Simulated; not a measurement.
Reactions of CH$_{4}$ClFSi, SMILES `C[SiH](F)Cl`.

Computed with an electronic-structure code on PBE0-D4/def2-TZVP structures; ΔE is electronic, products minus reactants. CCSD(T)/CBS is the MP2 limit (def2-TZVPP, def2-QZVPP) plus CCSD(T) − MP2 in def2-TZVPP, frozen cores. This one scheme is used for every species. Functionals use def2-TZVPP. For Ge, Se outer-core shells are correlated without core-valence functions, which leaves a few kJ/mol of doubt a bond. Scalar relativity is left out up to krypton. Each species was taken in one conformer, which may not be the lowest.

| reaction | CCSD/CBS(def2) (eV) | ωB97X-V (eV) | PBE-D4 (eV) | CCSD(T)/CBS(def2) (eV) |
| --- | --- | --- | --- | --- |
| `C[SiH](F)Cl` + `[SiH3]C1BO1` → `F[Si@H](Cl)[C@H]1BO1` + `C[SiH3]` | 0.06 | 0.05 | 0.05 | 0.05 |
| `C[SiH](F)Cl` → `FC([SiH3])Cl` | 4.43 | 4.24 | 4.08 | 4.39 |
| `C[SiH](F)Cl` + H₂O → `C[SiH](O)F` + HCl | -0.03 | -0.04 | 0.03 | -0.02 |
| `C[SiH](F)Cl` + `C[C]([GeH3])=[Se]` → `C[SiH](Cl)[GeH3]` + `CC(F)=[Se]` | 1.81 | 1.58 | 1.36 | 1.79 |
| `C[SiH](F)Cl` + H₂O → `C[SiH](O)Cl` + H–F | 0.44 | 0.44 | 0.42 | 0.43 |
| `C[SiH](F)Cl` + `C=C[O][AlH2]` → `C[Si](F)(Cl)[O][AlH2]` + ethylene | -2.20 | -2.05 | -1.88 | -2.18 |
| `C[SiH](F)Cl` + `O=COC=S` → `C[SiH](Cl)OC=S` + `O=CF` | 0.58 | 0.53 | 0.49 | 0.57 |
| `C[SiH](F)Cl` + `CBC` → `CB[SiH](C)F` + `CCl` | 2.22 | 2.17 | 2.09 | 2.21 |
| `C[SiH](F)Cl` + `C[SeH]` → `C[Se][SiH](F)Cl` + CH₄ | -0.57 | -0.55 | -0.63 | -0.60 |
| `C[SiH](F)Cl` + CH₃SH → `CS[SiH](F)Cl` + CH₄ | -0.58 | -0.59 | -0.66 | -0.61 |

Largest T1 diagnostic: 0.018, for `O=COC=S`.

Wall times of runs on species here (2 to 13 atoms): PBE-D4/def2-TZVPP single point (27 runs), 0.2 to 4.8 s each on 2 to 4 threads; PBE0-D4/def2-TZVP vibrational analysis (23 runs), 0.8 s to 5.1 min each on 2 to 4 threads, plus one NVIDIA H100 GPU for one of the runs. They ran on various AMD EPYC, Arm Neoverse and Intel Xeon processors (where recorded). Some hosts and some GPUs were shared with other jobs. The program was a development build.
